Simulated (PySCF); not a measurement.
PtCp(SMe)(PH3), C6H11PPtS (singlet state).
Bonds: Pt1–C2, Pt1–C3, Pt1–C4, Pt1–C5, Pt1–C6, Pt1–S12, Pt1–P17, C2–C3, C2–C6, C3–C4, C4–C5, C5–C6, S12–C13. Hydrogens: H7 on C2; H8 on C3; H9 on C4; H10 on C5; H11 on C6; H14, H15, H16 on C13; H18, H19, H20 on P17.

The closed-shell ground state was solved at several levels (PySCF, density fitting, gas phase). Geometry: PBE0-D3(BJ)/def2-SVP; no solvent, vibrations or thermal averaging. Atoms past krypton carry effective core potentials; spin–orbit coupling is left out.

```json
{"level": "B3LYP/pcSseg-1 (def2-TZVP on Pt)", "basis functions": "245", "total energy (Eh)": "-1094.1960", "HOMO (eV)": "-5.28", "LUMO (eV)": "-1.42", "gap (eV)": "3.86", "dipole (D)": "2.95"}
{"level": "PBE0/pcSseg-1 (def2-TZVP on Pt)", "basis functions": "245", "total energy (Eh)": "-1093.5626", "HOMO (eV)": "-5.51", "LUMO (eV)": "-1.24", "gap (eV)": "4.27", "dipole (D)": "3.03"}
```

(1) What might B3LYP/def2-SVPD (294 basis functions) give for the same quantities?

(2) Over all these levels, which gives the widest orbital gap and which the narrowest?

(3) How far do the dipole and the HOMO energy spread over the levels?

Answers

(1) Total energy -1093.8544 Eh, HOMO -5.32 eV, LUMO -1.52 eV, gap 3.80 eV, dipole 2.87 D.

(2) PBE0/pcSseg-1 (def2-TZVP on Pt) (global hybrid, 25 % exact exchange) has the widest, 4.27 eV, and B3LYP/def2-SVPD (global hybrid, 20 % exact exchange) the narrowest, 3.80 eV. Functional and basis both differ between the two, so the spread mixes both effects.

(3) The dipole runs from 2.87 to 3.03 D (mean 2.95 D) and the HOMO from -5.51 to -5.28 eV.

Wall-clock times with 20 atoms in the input: B3LYP/pcSseg-1 Pt:def2-TZVP NMR shielding, 75 s; PBE0/pcSseg-1 Pt:def2-TZVP NMR shielding, 1.7 min; TDDFT B3LYP/def2-SVPD, 2.7 min. They ran on one thread of Arm Neoverse V1. Each time covers all that its run computed. The hosts were shared, so the times are rough.
